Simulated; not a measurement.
Values are calculated unless marked as measured or tabulated.
Species: Ga II. Configuration: [Ar] 3d10 4s2. Code: a radial shooting solver on a logarithmic mesh with Libxc functionals. Model: scalar-relativistic Kohn-Sham, PBE, spin-unpolarised, spherical densities, finite nucleus; Fermi nuclear charge, rms radius 3.9973 fm.

X-ray form factor f0, the Fourier transform of the density (f0(0) = 30):

sin(theta)/lambda (1/angstrom),f0 (electrons)
0.05,29.562
0.1,28.382
0.15,26.757
0.2,24.964
0.25,23.165
0.3,21.426
0.4,18.199
0.5,15.368
0.6,12.994
0.8,9.635
1,7.725
1.25,6.438
1.5,5.619
2,4.250

Run time: the calculation behind this took 0.13 s of wall time on one thread (processor not recorded).
